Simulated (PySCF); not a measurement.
**Si3SnH10O4**

Si3SnH10O4 is a molecule drawn to mimic a surface site (built as: Sn site whose three back bonds go to OSiH3, OSiH3, OSiH3; end group OH), neutral, singlet. The structure, one conformer, was relaxed in the gas phase by PBE0-D3(BJ)/def2-SVP. No frequency run checks that it is a minimum.

SMILES: [OH][Sn]([O][SiH3])([O][SiH3])[O][SiH3]

```xyz
18

Sn   -0.663   -0.429    1.264
O    -1.786   -0.965   -0.245
Si   -1.644   -0.921   -1.904
O     1.032   -1.390    1.165
Si    2.511   -1.058    0.475
O    -0.269    1.477    1.187
Si    0.078    2.569   -0.021
O    -1.616   -0.840    2.913
H    -0.408   -1.632   -2.355
H    -1.570    0.494   -2.387
H    -2.846   -1.583   -2.486
H     3.137    0.150    1.096
H     3.388   -2.244    0.687
H     2.362   -0.802   -0.992
H    -1.177    3.117   -0.618
H     0.882    3.678    0.567
H     0.866    1.906   -1.109
H    -2.277   -1.529    2.765
```
Atom numbers follow the order of the file, from 1.

Shieldings: GIAO PBE0/pcSseg-1, def2-SVP on Sn; none for Sn. Shifts are against computed references at the same level: H TMS (σ 31.27 ppm), Si TMS (σ 352.0 ppm). Core levels by delta-SCF with SCAN, pcX-2 on the ionised atom and pcseg-1 elsewhere (x2c-SVPall past Kr), spin-free X2C; from the vacuum level, for chosen atoms.

(1) Give the shieldings and core levels atom by atom.

## Answers

(1) 
| atoms | bonded to | σ (ppm) | δ (ppm) | core level (eV) |
| --- | --- | --- | --- | --- |
| O2 | 1 Si + 1 Sn | 291.3 | - | 1s 537.50 |
| Si3 | 1 O + 3 H | 379.4 | -27.4 | - |
| O4 | 1 Si + 1 Sn | 290.2 | - | 1s 537.45 |
| Si5 | 1 O + 3 H | 378.3 | -26.3 | - |
| O6 | 1 Si + 1 Sn | 298.1 | - | 1s 537.52 |
| Si7 | 1 O + 3 H | 378.4 | -26.4 | - |
| O8 | 1 Sn + 1 H | 299.5 | - | - |
| H9 H10 H11 | 1 Si | 26.02 | 5.24 | - |
| H12 H13 H14 | 1 Si | 26.03 | 5.24 | - |
| H15 H16 H17 | 1 Si | 26.01 | 5.25 | - |
| H18 | 1 O | 29.66 | 1.61 | - |

Values are those of this one static structure, with the three H of a rotating XH3 group averaged; atoms that internal rotation interchanges would show their mean in an NMR spectrum.

Shieldings and excitations lack spin-orbit coupling, which matters at and next to atoms heavier than Zn. Atoms past Kr carry effective core potentials, except in core-level runs.

Cost: of two timed runs behind this (inputs of 18 atoms), the shorter took 68 s of wall time and the longer 83 s, on one thread of Arm Neoverse V2. Among them: PBE0/pcSseg-1 Sn:def2-SVP NMR shielding, 68 s. The hosts were shared with other jobs, which can slow a run.
